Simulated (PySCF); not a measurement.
Relaxation of quintet HEsS

Method: UPBE0/[Es Stuttgart RSC 1997 with ECP60, S def2-TZVP, H def2-TZVP], scalar-relativistic core potentials, density fitting, no spin–orbit coupling, PySCF. A (50,194) grid was used.

A hand-made linear start, of C∞v symmetry, held to at least that symmetry:

```xyz
3
charge 0 multiplicity 5, angstrom
Es    0.0000    0.0000    0.2555
S     0.0000    0.0000   -2.0845
H     0.0000    0.0000    2.2255
```

Optimiser trace:
```csv
step,E − E(last) (kJ/mol),largest gradient (Eh/bohr)
0,2.49,0.01210
1,0.78,0.00670
2,0.01,0.00115
3,0.00,0.00012
4,0.00,0.00001
```

It ends at C∞v with Es–H 2.057 Å, Es–S 2.341 Å; H–Es–S 180.0°. No frequency check is given, so it may be a saddle point. Other isomers or separated fragments may lie lower.

Final geometry:
Z-matrix (Å, degrees; charge 0 multiplicity 5):
```
Es
S  1 2.3405
H  1 2.0571 2 180.00
```

Open d and f shells are described by one determinant, and the ground state may have another occupation or spin. The pruned grid is coarse for the open f shell: energies are uncertain by about 2 kJ/mol and soft modes are noisy. With an element this heavy the missing spin–orbit coupling can shift these numbers.

Timing: the PySCF run behind this (3 atoms in its input) needed 3.9 min of wall time on 2 threads (processor not recorded).
